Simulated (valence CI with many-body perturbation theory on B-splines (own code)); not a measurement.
**Forbidden lines of Mc¹⁰⁺**

Calculated by valence CI with perturbative core correlation (CI+MBPT): five valence electrons over a frozen Dirac-Fock core [Rn] 5f14, a basis of 7 s, 7 p, 8 d, 6 f, 4 g, 1 h functions for each j, with the one-electron correlation potential Σ1 (screened to all orders), the two-electron term Σ2, the three-electron term Σ3, Breit, model QED; selected single and double excitations, second order for the rest, scaled by the run's own slope (own B-spline code, finite nucleus).

No measured levels were compared; by estimate terms of the open shell hold to 2 to 4 % of their energy, and close levels can change places. Core correlation moves these levels by up to 15000 cm⁻¹, and in measured spectra 5 to 20 % of such shifts remained as error; rates that hang on mixing are uncertain with them. Among the levels kept, up to 780 cm⁻¹ of a level comes from second order outside the variational space, and about a tenth of that is noise between levels of different J, which matters for small intervals. Only levels of the ground parity were solved; by the run's estimate the other parity begins above the list, which can be wrong where configurations are misplaced. The start configuration was taken from a lighter ion of the sequence.

Lines 1 to 50 of 120 in falling wavelength, among levels below 223840 cm⁻¹, chosen from the decays that carry over 1 % of a level's rate. Wavelengths and rates use the calculated energies, so an error of 2000 cm⁻¹ moves a line at 2831 nm by 57 % and its rate by three times that or more. Electric multipoles are in the length gauge, E1 and E2 with the static RPA response of the core. S is in atomic units (e²a₀⁴ for E2 and M2, e²a₀⁶ for E3), for M1 in squared Bohr magnetons. Weak lines are less certain than strong ones. Lines between different terms over intervals too small for the method are left out, as are lines whose strength nearly cancels.

Levels are named by their leading jj configuration (3d3/2^4 stands for four electrons in 3d with j = 3/2), which in mixed levels can hold well under half, so a name can repeat and another be missing. Letters in brackets count levels of one name in rising energy.

| λ vac (nm) | Upper | Lower | Type | A (s⁻¹) | S (a.u.) |
| --- | --- | --- | --- | --- | --- |
| 2831 | (6d3/2^3 6d5/2^2) J=9/2 | (6d3/2^3 6d5/2^2) J=11/2 | M1 | 4.15e-01 | 3.49e+00 |
| 2690 | (6d3/2^3 6d5/2^2) J=11/2 | (6d3/2^3 6d5/2^2) J=7/2 [a] | E2 | 2.98e-07 | 4.50e-02 |
| 1591 | (6d3/2^3 6d5/2^2) J=7/2 [b] | (6d3/2^3 6d5/2^2) J=5/2 [b] | M1 | 1.72e+00 | 2.05e+00 |
| 1379 | (6d3/2^3 6d5/2^2) J=9/2 | (6d3/2^3 6d5/2^2) J=7/2 [a] | M1 | 4.27e+00 | 4.15e+00 |
| 1270 | (6d3/2^3 6d5/2^2) J=5/2 [b] | (6d3/2^3 6d5/2^2) J=3/2 [a] | M1 | 4.41e+00 | 2.01e+00 |
| 1042 | (6d3/2^3 6d5/2^2) J=1/2 | (6d3/2^3 6d5/2^2) J=3/2 [a] | M1 | 2.29e+01 | 1.92e+00 |
| 762.8 | (6d3/2^3 6d5/2^2) J=7/2 [a] | (6d3/2^3 6d5/2^2) J=5/2 [a] | M1 | 2.32e+01 | 3.05e+00 |
| 654.1 | (6d3/2^3 6d5/2^2) J=7/2 [b] | (6d3/2^3 6d5/2^2) J=7/2 [a] | M1 | 7.83e+00 | 6.50e-01 |
| 599.0 | (6d3/2^2 6d5/2^3) J=1/2 [b] | (6d3/2^2 6d5/2^3) J=3/2 [a] | M1 | 4.66e+01 | 7.43e-01 |
| 567.5 | (6d3/2^2 6d5/2^3) J=7/2 [b] | (6d3/2^2 6d5/2^3) J=7/2 [a] | M1 | 1.54e+01 | 8.37e-01 |
| 551.4 | (6d3/2^2 6d5/2^3) J=9/2 [c] | (6d3/2^2 6d5/2^3) J=9/2 [b] | M1 | 4.00e+01 | 2.49e+00 |
| 540.9 | (6d3/2^3 6d5/2^2) J=3/2 [b] | (6d3/2^3 6d5/2^2) J=1/2 | M1 | 7.26e+00 | 1.70e-01 |
| 494.9 | (6d3/2^3 6d5/2^2) J=3/2 [b] | (6d3/2^3 6d5/2^2) J=5/2 [b] | M1 | 2.10e+01 | 3.78e-01 |
| 475.5 | (6d3/2^2 6d5/2^3) J=1/2 [a] | (6d3/2^3 6d5/2^2) J=3/2 [b] | M1 | 8.65e+01 | 6.90e-01 |
| 452.2 | (6d3/2^3 6d5/2^2) J=5/2 [b] | (6d3/2^3 6d5/2^2) J=5/2 [a] | M1 | 1.08e+02 | 2.21e+00 |
| 435.7 | (6d3/2^2 6d5/2^3) J=3/2 [c] | (6d3/2^2 6d5/2^3) J=1/2 [b] | M1 | 3.07e+01 | 3.76e-01 |
| 406.0 | (6d3/2^2 6d5/2^3) J=3/2 [a] | (6d3/2^3 6d5/2^2) J=3/2 [b] | M1 | 5.61e+01 | 5.57e-01 |
| 394.0 | (6d3/2^2 6d5/2^3) J=5/2 [b] | (6d3/2^3 6d5/2^2) J=3/2 [b] | M1 | 7.38e+01 | 1.00e+00 |
| 356.1 | (6d3/2^3 6d5/2^2) J=3/2 [b] | (6d3/2^3 6d5/2^2) J=3/2 [a] | M1 | 4.61e+01 | 3.09e-01 |
| 345.8 | (6d3/2^2 6d5/2^3) J=3/2 [c] | (6d3/2^2 6d5/2^3) J=5/2 [c] | M1 | 5.34e+01 | 3.28e-01 |
| 337.7 | (6d3/2^2 6d5/2^3) J=3/2 [b] | (6d3/2^2 6d5/2^3) J=5/2 [a] | M1 | 2.74e+01 | 1.57e-01 |
| 295.8 | (6d3/2^2 6d5/2^3) J=9/2 [a] | (6d3/2^3 6d5/2^2) J=7/2 [b] | M1 | 2.28e+02 | 2.19e+00 |
| 282.8 | (6d3/2^2 6d5/2^3) J=5/2 [c] | (6d3/2^3 6d5/2^2) J=3/2 [b] | M1 | 5.19e+02 | 2.61e+00 |
| 278.3 | (6d3/2^2 6d5/2^3) J=5/2 [a] | (6d3/2^3 6d5/2^2) J=3/2 [a] | M1 | 6.14e+01 | 2.94e-01 |
| 275.6 | (6d3/2^2 6d5/2^3) J=7/2 [a] | (6d3/2^3 6d5/2^2) J=5/2 [b] | M1 | 4.06e+02 | 2.52e+00 |
| 269.9 | (6d3/2^2 6d5/2^3) J=5/2 [a] | (6d3/2^3 6d5/2^2) J=7/2 [a] | M1 | 3.08e+02 | 1.35e+00 |
| 269.1 | (6d3/2^3 6d5/2^2) J=5/2 [a] | (6d3/2^4 6d5/2) J=5/2 | M1 | 1.90e+03 | 8.26e+00 |
| 262.9 | (6d3/2^2 6d5/2^3) J=7/2 [a] | (6d3/2^3 6d5/2^2) J=9/2 | M1 | 5.52e+02 | 2.98e+00 |
| 254.5 | (6d3/2^2 6d5/2^3) J=5/2 [b] | (6d3/2^3 6d5/2^2) J=7/2 [b] | M1 | 2.71e+02 | 9.93e-01 |
| 253.0 | (6d3/2^2 6d5/2^3) J=1/2 [a] | (6d3/2^3 6d5/2^2) J=1/2 | M1 | 1.05e+03 | 1.26e+00 |
| 250.9 | (6d3/2 6d5/2^4) J=5/2 [a] | (6d3/2^2 6d5/2^3) J=5/2 [b] | M1 | 9.59e+01 | 3.37e-01 |
| 246.3 | (6d3/2 6d5/2^4) J=5/2 [a] | (6d3/2^2 6d5/2^3) J=3/2 [a] | M1 | 2.08e+02 | 6.90e-01 |
| 243.9 | (6d3/2^2 6d5/2^3) J=11/2 | (6d3/2^3 6d5/2^2) J=9/2 | M1 | 2.63e+02 | 1.70e+00 |
| 242.0 | (6d3/2^2 6d5/2^3) J=1/2 [b] | (6d3/2^3 6d5/2^2) J=3/2 [b] | M1 | 4.19e+01 | 4.40e-02 |
| 236.3 | (6d3/2^3 6d5/2^2) J=3/2 [b] | (6d3/2^3 6d5/2^2) J=5/2 [a] | M1 | 4.35e+01 | 8.51e-02 |
| 231.9 | (6d3/2^2 6d5/2^3) J=3/2 [a] | (6d3/2^3 6d5/2^2) J=1/2 | M1 | 1.90e+02 | 3.52e-01 |
| 224.5 | (6d3/2^2 6d5/2^3) J=11/2 | (6d3/2^3 6d5/2^2) J=11/2 | M1 | 1.49e+03 | 7.51e+00 |
| 223.0 | (6d3/2^2 6d5/2^3) J=3/2 [a] | (6d3/2^3 6d5/2^2) J=5/2 [b] | M1 | 8.37e+02 | 1.38e+00 |
| 222.4 | (6d3/2 6d5/2^4) J=5/2 [b] | (6d3/2^2 6d5/2^3) J=5/2 [b] | M1 | 8.31e+01 | 2.03e-01 |
| 220.8 | (6d3/2^2 6d5/2^3) J=7/2 [a] | (6d3/2^3 6d5/2^2) J=7/2 [a] | M1 | 9.12e+02 | 2.91e+00 |
| 220.4 | (6d3/2^2 6d5/2^3) J=9/2 [a] | (6d3/2^3 6d5/2^2) J=11/2 | M1 | 5.64e+02 | 2.24e+00 |
| 219.4 | (6d3/2^2 6d5/2^3) J=5/2 [b] | (6d3/2^3 6d5/2^2) J=5/2 [b] | M1 | 1.01e+03 | 2.38e+00 |
| 218.7 | (6d3/2 6d5/2^4) J=5/2 [b] | (6d3/2^2 6d5/2^3) J=3/2 [a] | M1 | 3.31e+02 | 7.70e-01 |
| 210.2 | (6d3/2^2 6d5/2^3) J=9/2 [b] | (6d3/2^3 6d5/2^2) J=7/2 [b] | M1 | 2.78e+02 | 9.56e-01 |
| 210.0 | (6d3/2^2 6d5/2^3) J=7/2 [b] | (6d3/2^3 6d5/2^2) J=7/2 [b] | M1 | 2.23e+02 | 6.13e-01 |
| 203.7 | (6d3/2^2 6d5/2^3) J=9/2 [a] | (6d3/2^3 6d5/2^2) J=7/2 [a] | M1 | 8.78e+02 | 2.75e+00 |
| 203.6 | (6d3/2^2 6d5/2^3) J=1/2 [a] | (6d3/2^3 6d5/2^2) J=3/2 [a] | M1 | 1.96e+03 | 1.22e+00 |
| 203.5 | (6d3/2 6d5/2^4) J=5/2 [a] | (6d3/2^2 6d5/2^3) J=7/2 [a] | M1 | 1.10e+03 | 2.06e+00 |
| 202.9 | (6d3/2^2 6d5/2^3) J=5/2 [c] | (6d3/2^3 6d5/2^2) J=7/2 [b] | M1 | 8.76e+02 | 1.63e+00 |
| 199.3 | (6d3/2^2 6d5/2^3) J=5/2 [a] | (6d3/2^3 6d5/2^2) J=5/2 [a] | M1 | 4.47e+03 | 7.87e+00 |

The run behind this took 11 min of wall time on one thread of Intel Xeon at 2.3 GHz. The host was shared with other jobs, which can slow a run.
